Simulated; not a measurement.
Reaction (isomerisation): `FC(F)C(F)COC(F)(F)F` → `FCC(F)(F)OC(F)C(F)F`

Calculated with an electronic-structure code (gas phase, PBE0-D4/def2-TZVP geometries, no zero-point term in ΔE). CCSD(T)/CBS adds triple-zeta CCSD(T) − MP2 to the extrapolated MP2 energy (def2 sets, frozen cores). Functionals use def2-TZVPP. HSE06 is defined as in plane-wave codes. Each species was taken in one conformer, which may not be the lowest.

`FC(F)C(F)COC(F)(F)F`:

Cartesian coordinates in Å:
```
F -2.326 -1.313 0.536
C -1.554 -0.795 1.518
F -0.783 -1.794 2.009
C -0.656 0.301 0.974
F -1.444 1.399 0.718
C 0.068 -0.127 -0.273
O 1.096 0.833 -0.504
C 1.779 0.689 -1.646
F 0.998 0.802 -2.728
F 2.703 1.630 -1.696
F 2.383 -0.505 -1.733
H -2.209 -0.423 2.312
H 0.064 0.573 1.753
H 0.505 -1.118 -0.125
H -0.626 -0.153 -1.115
```

`FCC(F)(F)OC(F)C(F)F`:

Cartesian coordinates in Å:
```
F -2.522 0.089 -1.264
C -2.059 -1.048 -0.667
C -0.553 -0.986 -0.533
F 0.033 -0.870 -1.747
F -0.120 -2.158 -0.020
O -0.201 0.062 0.264
C 1.157 0.253 0.506
F 1.522 -0.393 1.639
C 1.367 1.751 0.679
F 0.719 2.191 1.771
F 2.686 1.985 0.843
H -2.496 -1.146 0.328
H -2.313 -1.915 -1.283
H 1.771 -0.117 -0.320
H 1.009 2.302 -0.197
```

(1) Is it downhill or uphill in electronic energy at CCSD(T)/CBS, and by how much? (An estimate is asked.)

(2) What do these levels give: r2SCAN-D4, B97M-V, HSE06-D4, ωB97X-V, BLYP, PBE0, r2SCANh, r2SCAN0, LC-ωPBE, MP2/def2-SVP, HF/def2-TZVPP, CCSD/def2-TZVPP? (Best estimate.)

Largest T1 diagnostic among the species: 0.012.

Results:

(1) The program gave: Uphill: ΔE = +8.7 kcal/mol.

(2) Computed: r2SCAN-D4 9.1, B97M-V 9.5, HSE06-D4 9.3, ωB97X-V 8.7, BLYP 7.1, PBE0 9.4, r2SCANh 9.5, r2SCAN0 9.9, LC-ωPBE 9.4, MP2/def2-SVP 12.1, HF/def2-TZVPP 9.4, CCSD/def2-TZVPP 9.2 kcal/mol.

From PBE to PBE0 (25 % exact exchange), in def2-TZVPP and without D4, ΔE moves by +1.0 kcal/mol. Leaving LDA and LC-ωPBE aside and taking each functional with its dispersion term where it has one, the values, not all of them listed here, spread over 3.1 kcal/mol, from BLYP-D4 to PBE-QIDH. LDA lies +1.4 kcal/mol from PBE without D4. At CCSD(T), def2-SVP lies +2.4 kcal/mol from the extrapolated value and def2-TZVPP +0.5 kcal/mol.

Wall-clock times of runs on species here (15 atoms): BLYP-D4/def2-TZVPP single point (2 runs), 2.5 to 3.3 s each; B97M-V/def2-TZVPP single point (2 runs), 3.4 to 4.8 s each; CCSD(T)/def2-SVP single point (2 runs), 3.1 to 7 s each; PBE0-D4/def2-TZVPP single point (2 runs), 4.4 to 6 s each; PBE0-D4/def2-TZVP relaxation (2 runs), 14 to 17 s each; PBE0-D4/def2-TZVP vibrational analysis (2 runs), 1.8 to 1.9 min each. They ran on one NVIDIA H100 GPU, with 4 threads of AMD EPYC 7R13. The hosts and some GPUs were shared, so the times are rough. The program was a development build.
